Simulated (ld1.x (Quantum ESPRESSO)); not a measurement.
# indium (In): TM semilocal pseudisation with revPBE, scalar-relativistic reference atom.

* Element: In (Z = 49)
* Generator: ld1.x (Quantum ESPRESSO) 7.5
* Type: norm-conserving Troullier–Martins (semilocal form)
* Functional: revPBE
* Relativity: scalar-relativistic
* Frozen core: [Kr] 4d10
* Valence charge: 3
* Reference configuration: 5s1.75 5p1.25
* Partial waves: 5s (bound): rc 2.05 bohr; 5d channel at -0.1 Ry: rc 2.85 bohr; 5p (bound): rc 2.75 bohr
* Local potential: the p channel
* Core correction: Bessel-smoothed model core inside 1.95 bohr

(1) Estimate the cutoffs (Ry, on a coarse ladder) from which the occupation-weighted sum of valence levels, in a spherical-Bessel basis at the reference potential, stays within 10 and 1 mRy of its value at 400 Ry.

(2) Which valence shell sets the plane-wave cutoff?

(3) Tests: 5s2 5p1; 5s2 5p0; 5s1 5p0; 5s0 5p3; 5s2 5p0.5; 5s1 5p2; 5s2 5p1.3. Which has the largest error in its energy relative to the reference configuration, and how large is it?

Answers

(1) 15 Ry and 30 Ry.

(2) 5s: its level needs 25 Ry to come within 1 mRy, against 10 Ry for 5p.

(3) 5s1 5p0, with -189 meV (all-electron minus pseudo) on +22.93 eV.

The run behind this took 1.5 s (wall time) on one thread (processor not recorded).
